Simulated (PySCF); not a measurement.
C2H5FO2Si, SMILES FC1([SiH3])OCO1.

Coordinates come from a PBE0-D3(BJ)/def2-SVP optimisation. The structure was generated by enumeration, and PubChem lists no compound with its InChIKey, so it may never have been made.

Two levels are set side by side: PBE/def2-TZVP (PySCF) and M06-2X/def2-TZVP (PySCF). Same geometry, gas phase. Differences are taken from unrounded values.

```csv
quantity,M06-2X,PBE,PBE minus M06-2X
orbital gap (eV),10.48,5.96,-4.52
highest occupied level (eV),-9.40,-6.53,2.87
lowest empty level (eV),1.08,-0.58,-1.65
dipole moment (D),1.88,1.66,-0.22
mean polarisability (bohr³),55.4,59.2,3.8
```

Without exact exchange PBE keeps part of each electron's self-repulsion, which lifts occupied levels and narrows the gap. PBE's more diffuse valence density responds more strongly to a field. Differences between two approximate levels are no errors against the true value.

Rough cost on one machine, each run with all the roots and properties that it gave: M06-2X against PBE about 4 times.
